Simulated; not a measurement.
Question: These are the eigenvalues of the occupied orbitals of an atom or ion with whole-number occupations (hartree). Calculated with a radial shooting solver on a logarithmic mesh with Libxc functionals: non-relativistic Kohn-Sham, PBE, spin-polarised, spherical densities, point nucleus.

1s up: -5457.453
1s down: -5457.450
2s up: -988.0816
2s down: -988.0745
2p up: -962.0353
2p down: -962.0284
3s up: -269.3545
3s down: -269.3508
3p up: -256.0717
3p down: -256.0678
3d up: -231.2391
3d down: -231.2338
4s up: -79.44034
4s down: -79.43451
4p up: -72.90527
4p down: -72.89893
4d up: -60.61782
4d down: -60.61065
4f up: -43.29984
4f down: -43.29313
5s up: -23.30223
5s down: -23.28946
5p up: -20.45104
5p down: -20.43790
5d up: -15.27089
5d down: -15.25575
5f up: -8.65139
5f down: -8.62648
6s up: -7.98091
6s down: -7.87814
6p up: -6.97295
6p down: -6.86426
6d up: -5.27479

Which element is it, and in what charge state? The configuration may be excited. Open shells, if any, are filled with parallel spins first.

Answer: Z = 111, roentgenium, charge +10: Rg10+ in [Hg] 5f14 6p5 6d2. The list shows which subshells hold electrons but not how many an open one holds; the 1s level, -5457.5 hartree, gives Z - s = 104.5 by -(Z - s)^2/2, which with screening narrows Z to a few neighbours, and the depths of the outer levels then fix element, charge and occupations together.

Time and hardware: the calculation behind this needed 0.28 s on one thread (processor not recorded).
